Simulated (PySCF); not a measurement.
Input for PySCF:
```python
from pyscf import gto, scf, mcscf, mrpt
import numpy

mol = gto.Mole()
mol.atom = '''
    Ge   -0.099226    0.054707    0.856807
    Si    0.827658    1.574241   -0.761151
    H     0.752946    2.972074   -0.298939
    H     0.279248    1.602799   -2.125728
    H     2.267120    1.303304   -0.920419
    Si   -0.667870   -1.664950   -0.726721
    H     0.515498   -2.485340   -1.035812
    H    -1.221821   -1.260679   -2.028160
    H    -1.654787   -2.612870   -0.178563
'''
mol.basis = '6-31g'
mol.charge = 0
mol.spin = 0
mol.verbose = 4
mol.build()

mf = scf.RHF(mol)
mf.kernel()
mc = mcscf.CASSCF(mf, 4, 6)
mc.fix_spin_(ss=0.0)
mc.kernel()
occ = numpy.linalg.eigvalsh(mc.fcisolver.make_rdm1(mc.ci, mc.ncas, mc.nelecas))[::-1]
ss = mc.fcisolver.spin_square(mc.ci, mc.ncas, mc.nelecas)[0]
print('natural occupations', occ.round(4), ' <S^2>', round(ss, 4))
e2 = mrpt.NEVPT(mc).kernel()
print('E(NEVPT2) = %.10f' % (mc.e_tot + e2))
```

Problem. What does this run give for the SCF-reference HOMO-LUMO gap, nuclear repulsion energy, NEVPT2 correction, SCF-reference HOMO energy, SCF-reference Mulliken (on the basis functions themselves) charges in atom order?

Solution. 
- SCF-reference HOMO-LUMO gap = 7.97 eV
- nuclear repulsion energy = 300.3263 Eh
- NEVPT2 correction = -0.3247 Eh (one of the four active orbitals ended as a Ge 3p core orbital with occupation 2.0000, so this isn't a pure valence active space)
- SCF-reference HOMO energy = -8.55 eV
- SCF-reference Mulliken (on the basis functions themselves) charges in atom order = Ge1 0.34, Si2 0.33, H3 -0.17, H4 -0.17, H5 -0.16, Si6 0.33, H7 -0.16, H8 -0.16, H9 -0.17

Problem. Roughly what does it cost on one core?

Solution. about 28 core-seconds (a rough figure).
